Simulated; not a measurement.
Reactions of C3H6OSe (`CC1OC[Se]1`).

Calculated with an electronic-structure code (gas phase, PBE0-D4/def2-TZVP geometries, no zero-point term in ΔE). CBS: MP2 limit from def2 TZ/QZ plus the TZ coupled-cluster correction, frozen cores. This one scheme is used for every species, atoms too. No spin–orbit coupling; open shells (•) take unrestricted orbitals. Spin–orbit coupling would lower the free atoms: a little for C, O; clearly for Se. Elements past krypton have def2 core potentials. For In, Se outer-core shells are correlated without core-valence functions, so the limit isn't a true one: a few kJ/mol of doubt a bond, and 10 to 20 or more in all where bonds break to atoms. Scalar relativity is left out up to krypton. One conformer a species, not always the lowest.

```csv
reaction,CCSD(T)/CBS(def2) (kJ/mol)
`CC1OC[Se]1` + `OB(O)O` → `COB(O)O` + `C1OC[Se]1`,82
`CC1OC[Se]1` → 3 C• + 6 H• + O• + Se•,4167
`CC1OC[Se]1` → `C[Se]C(C)=O`,-105
`CC1OC[Se]1` → `C1OC[Se]1` + `[CH2]` (triplet),462
`CC1OC[Se]1` + `[OH][In]([OH])[SH]` → `C[O][In]([OH])[SH]` + `C1OC[Se]1`,90
`CC1OC[Se]1` → `OC1([SeH])CC1`,?
`CC1OC[Se]1` + H₂ → `C1OC[Se]1` + CH₄,-41
`CC1OC[Se]1` → `C=C([SeH])CO`,?
`CC1OC[Se]1` → `CO/C=C\[SeH]`,?
```

Problem. Fill in the missing values. (Estimate.)

Solution. Computed: `CC1OC[Se]1` → `OC1([SeH])CC1`: +2.9 kJ/mol; `CC1OC[Se]1` → `C=C([SeH])CO`: -17.1 kJ/mol; `CC1OC[Se]1` → `CO/C=C\[SeH]`: +16.4 kJ/mol.

Largest T1 diagnostic: 0.016, for `[OH][In]([OH])[SH]`.

Wall times of runs on species here (2 to 11 atoms): PBE0-D4/def2-TZVP relaxation (13 runs), 0.15 s to 2.2 min each on 2 to 4 threads, plus one NVIDIA H100 GPU for one of the runs; PBE0-D4/def2-TZVP vibrational analysis (8 runs), 0.15 s to 3.4 min each on 2 to 4 threads. They ran on various AMD EPYC, Arm Neoverse and Intel Xeon processors (where recorded). Some hosts and some GPUs were shared with other jobs. The program was a development build.
